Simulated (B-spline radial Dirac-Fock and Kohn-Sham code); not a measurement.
# How the settings move the core levels of Cf⁺

ΔSCF core binding energies without Breit or QED terms, calculated with a radial finite-basis atomic code. Keys: rel is the Hamiltonian (dirac, or spin-free x2c and nr, where L3 and M5 stand for the whole 2p and 3d shells), method is hf or an exchange,correlation pair (spin-unpolarised, also for the hole states), nuc the nuclear model, radius_factor scales its radius, rmax is the box in bohr, h the logarithmic mesh step, order the B-spline order, points the quadrature points per cell, c_factor scales the speed of light, and damp, ndamp, maxit and tol steer the iteration. The run stops when the commutator error falls below 10·tol·max(1, Z/10), or the numerical noise floor, and the energy has settled to about 1e-8 Ha; the virial ratio is −V/T.

Base input:

```json
{"items": [{"Z": 98, "q": 1, "cfg": [[1, 0, 2], [2, 0, 2], [2, 1, 6], [3, 0, 2], [3, 1, 6], [3, 2, 10], [4, 0, 2], [4, 1, 6], [4, 2, 10], [4, 3, 14], [5, 0, 2], [5, 1, 6], [5, 2, 10], [5, 3, 10], [6, 0, 2], [6, 1, 6], [7, 0, 1]], "A": 251, "rrms": 5.8435, "do": "settings", "holes": ["K", "L3", "M5"],
  "settings": [{"rel": "dirac", "method": "hf", "nuc": "fermi", "radius_factor": 1.0, "rmax": 45.0, "h": 0.3, "order": 8, "points": 10, "c_factor": 1.0, "maxit": 60, "damp": 0.5, "ndamp": 3, "tol": 1e-08}]}]}
```

The ground state converged in 11 iterations, with total energy -33059.18582 Ha, virial ratio 1.78842 and highest orbital energy -11.32 eV. ΔSCF binding energies: K (1s) 135868.3 eV, L3 (2p3/2) 19989.2 eV, M5 (3d5/2) 4267.8 eV.

Changes from the base run:

```tsv
changed setting	Δ total energy (Ha)	Δ K (eV)	Δ L3 (eV)	Δ M5 (eV)	iterations
radius_factor = 0.8	?	?	?	?	?
order = 7; damp = 0.0; tol = 0.0001	+0.00073	0.00	0.00	0.00	12
rel = "x2c"	+112.81587	-166.72	+1426.29	+96.75	11
c_factor = 5.0	+3145.85145	-20084.17	-239.10	+120.97	11
tol = 0.0001	0.00000	0.00	0.00	0.00	10
h = 0.22	-0.00016	0.00	0.00	0.00	11
```

Question: What does the change radius_factor = 0.8 do?

Answer: The total energy moves by -8.85733 Ha and the binding energies by K +92.12 eV, L3 -0.54 eV, M5 -0.14 eV; the run takes 11 iterations.
